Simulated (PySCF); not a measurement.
Several compounds and their computed core spectra got separated.

Theory: PySCF 2.14.0, delta-SCF UKS SCAN, pcX-2 on the ionised atom, pcseg-1 elsewhere, spin-free X2C. Geometries: PBE0-D3(BJ)/def2-SVP; isolated species, one conformer each.

Line lists (1s up to Mg, 2p3/2 beyond, nothing for Ge; areas count atoms within a level, one atom standing for each set equivalent by bonding):
1. C 1s: 290.37 eV; O 1s: 538.52 eV; Si 2p3/2: 107.24 eV
2. B 1s: 196.23 eV; C 1s: 289.90 (area 1), 290.57 (area 1), 290.58 (area 1), 292.19 (area 1) eV; N 1s: 405.15 eV; O 1s: 538.10 eV
3. O 1s: 537.46 eV; Si 2p3/2: 107.33 eV

Structures:
A. `C=C(C)COBN`
B. `C[SiH2]O`
C. `[SiH3][O][GeH3]`

Problem. Which list belongs to which compound?

Solution. 
- 1 = B: no other candidate has this set of levels. C 1s: 290.37 Si-methyl carbon; O 1s: 538.52 silanol oxygen; Si 2p3/2: 107.24 oxygen-bound silicon.
- 2 = A: no other candidate has this set of levels. B 1s: 196.23 three-coordinate boron; C 1s: 289.90 terminal =CH2 carbon, 290.57 fully substituted alkene carbon, 290.58 allylic carbon, 292.19 sp3 carbon bound to oxygen; N 1s: 405.15 boron-bound nitrogen; O 1s: 538.10 boron-bound oxygen.
- 3 = C: no other candidate has this set of levels. O 1s: 537.46 oxygen bonded to Ge and Si; Si 2p3/2: 107.33 oxygen-bound silicon.

2p3/2 and 2p1/2 are the ΔSCF energy of one spin-free 2p hole plus the eigenvalues of a spin–orbit and ligand-field matrix of the shell. 1 of these hole states is spin-contaminated (⟨S²⟩ 0.85, against 0.75; counted from 0.85) and less certain.

Run times: 3 timed runs behind this (inputs of 9 to 17 atoms) needed 13 s to 1.9 min of wall time each, on one thread of Arm Neoverse N1 or Intel Xeon Platinum 8259CL (where recorded). Some hosts were shared with other jobs, which can slow a run.
